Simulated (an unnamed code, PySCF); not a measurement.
# Eu(OCH3)3 in two programs

Eu(OCH3)3 (singlet in the valence; each metal's 4f electrons, 6 of them, lie in its core potential, out of spins and levels), relaxed with PySCF 2.14.0, RKS r2SCAN, Eu lcecp-1-SVP with ECP52, O def2-SVP, C def2-SVP, H def2-SVP; non-relativistic Hamiltonian with scalar-relativistic core potentials where named; density fitting; no spin-orbit coupling:

```xyz
16

Eu    0.0000    0.0000    0.0000
O     2.1021    0.0031    0.0000
C     3.4881   -0.0014    0.0000
H     3.9024    0.5149   -0.8898
H     3.9024    0.5149    0.8898
H     3.9027   -1.0303    0.0000
O    -1.0537    1.8189    0.0000
C    -1.7429    3.0215    0.0000
H    -2.3971    3.1221   -0.8898
H    -2.3971    3.1221    0.8898
H    -1.0591    3.8950    0.0000
O    -1.0484   -1.8220    0.0000
C    -1.7453   -3.0201    0.0000
H    -1.5053   -3.6371   -0.8898
H    -1.5053   -3.6371    0.8898
H    -2.8436   -2.8647    0.0000
```

There the HOMO–LUMO gap is 3.93 eV. The 4f levels lie in the core potential and are missing.

The same geometry by the unnamed code (PBE, PAW with the 4f shell of lanthanides and the 5f shell of actinides in the valence, a periodic box with 9 Å of vacuum; gaps over both spins; site moments in spheres, but by Gaussian weights under spin-orbit coupling, so that the two can't be compared; unpaired electrons at the start: 6, along z under spin-orbit coupling; the open shells may stand above their lowest state):

| spin-orbit coupling | U on f (eV) | gap (eV) | spin moment on Eu1 (μB) | orbital moment of its f shell (μB) | largest force component (eV/Å) |
| --- | --- | --- | --- | --- | --- |
| without | 0 | 0.09 | 5.98 | – | 0.41 |
| without | 5 | 0.94 | 5.95 | – | 0.41 |
| with | 5 | 0.95 | 5.93 | 1.02 | 0.41 |

(1) What does the run with spin-orbit coupling and with U = 0 eV give?

Some levels of the plane-wave runs are partly filled under the smearing, so their gaps are between more and less than half filled ones.

Semilocal functionals tend to give orbital moments well under those of Hund's rules.

Without U the plane-wave gap ends on 4f levels, which the Gaussian run lacks; U moves filled and empty 4f levels apart, though the lowest empty ones can remain 4f.

The spin-orbit runs use fully relativistic datasets of their own, so changes of a few hundredths of an eV needn't come from the coupling.

No frequency check is given that shows the relaxed geometry to be a minimum. An lcecp potential fixes the number of 4f electrons, so in runs with it no electron can move into or out of that shell.

Answers

(1) gap (eV): 0.02, spin moment on Eu1 (μB): 5.92, orbital moment of its f shell (μB): 0.85, largest force component (eV/Å): 0.41. It took 2.3 min on 4 threads of Arm Neoverse V2, with other jobs on the host, peak memory 5.3 GiB.
